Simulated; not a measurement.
Consider the formal exchange of groups at the Al–Si bond: `OB[SiH2][AlH2]` + `COCS` → `[AlH2][O]CS` + `C[SiH2]BO`.

Program: an electronic-structure code. Geometries: PBE0-D4/def2-TZVP. ΔE: electronic, gas phase. CCSD(T)/CBS adds triple-zeta CCSD(T) − MP2 to the extrapolated MP2 energy (def2 sets, frozen cores). This one scheme is used for every species. DFT in def2-TZVPP. One conformer a species, not always the lowest. Close contacts that the SMILES don't draw, and that count in the energies: S···Al 2.54 Å in `[AlH2][O]CS`.

`OB[SiH2][AlH2]`:

Cartesian coordinates in Å:
```
O 0.162 0.896 -2.188
B 0.717 0.035 -1.304
Si -0.466 -0.912 0.031
Al -0.478 0.409 2.099
H 0.805 1.323 -2.762
H 1.914 -0.109 -1.292
H 0.125 -2.249 0.343
H -1.853 -1.119 -0.477
H 0.833 0.495 2.994
H -1.759 1.231 2.556
```

`COCS`:

Z-matrix (Å, degrees):
```
C
O 1 1.407
H 1 1.098 2 111.0
H 1 1.095 2 111.3 3 -121.4
H 1 1.089 2 107.1 3 119.0
C 2 1.386 1 114.0 3 59.7
S 6 1.823 2 115.7 1 69.3
H 6 1.089 2 107.0 1 -169.1
H 6 1.098 2 111.8 1 -49.7
H 7 1.342 6 96.0 2 68.6
```

`[AlH2][O]CS`:

```xyz
9

Al    0.359   -0.449   -1.306
O     0.403   -1.077    0.350
C     0.168   -0.032    1.182
S    -0.569    1.387    0.180
H     1.723    0.120   -1.882
H    -0.803   -0.991   -2.236
H    -0.543   -0.255    1.984
H     1.072    0.418    1.614
H    -1.811    0.878    0.113
```

`C[SiH2]BO`:

```xyz
11

C     0.198    0.251   -1.666
Si   -0.372    0.841    0.022
B    -0.055   -0.501    1.508
O     0.510   -1.692    1.200
H     1.270    0.039   -1.656
H    -0.319   -0.670   -1.945
H     0.004    1.000   -2.436
H     0.321    2.116    0.378
H    -1.831    1.165   -0.018
H    -0.352   -0.278    2.656
H     0.626   -2.272    1.958
```

```csv
level,ΔE (eV)
r2SCAN-D4,-2.31
PBE0,-2.15
```

Problem. What does CCSD(T)/CBS give? (Best estimate.)

Solution. Computed: -2.30 eV. The listed levels differ from it by -0.01, 0.15 eV.

Largest T1 diagnostic among the species: 0.015.

In def2-TZVPP, CCSD(T) changes the Hartree–Fock value by −0.05 eV (the triples alone add −0.01 eV) and MP2 changes it by −0.21 eV. The D4 term adds −0.04 eV with B3LYP and −0.02 eV with PBE0; it sums over pairs of atoms, weighted by their polarisabilities, and B3LYP, whose exchange is more repulsive, gets the larger term.

B3LYP here is the variant with VWN-RPA as its local correlation; programs differ in this.

CCSD(T)/CBS has its own doubt, a few kJ/mol and more with outer-core shells, so smaller differences from it don't rank the levels.

Wall-clock times of runs on species here (9 to 11 atoms): PBE0-D4/def2-TZVPP single point (4 runs), 1.4 to 4.5 s each on 2 threads; r2SCAN-D4/def2-TZVPP single point (4 runs), 2.1 to 7.5 s each on 2 threads; PBE0-D4/def2-TZVP relaxation (4 runs), 24 to 38 s each on 2 threads; CCSD(T)/def2-TZVPP single point (4 runs), 7 s to 7.1 min each on 2 threads, plus one NVIDIA H100 GPU for one of the runs; PBE0-D4/def2-TZVP vibrational analysis (3 runs), 63 s to 3.9 min each on 2 threads. They ran on various AMD EPYC and Arm Neoverse processors. The hosts and some GPUs were shared, and the program was a development build.
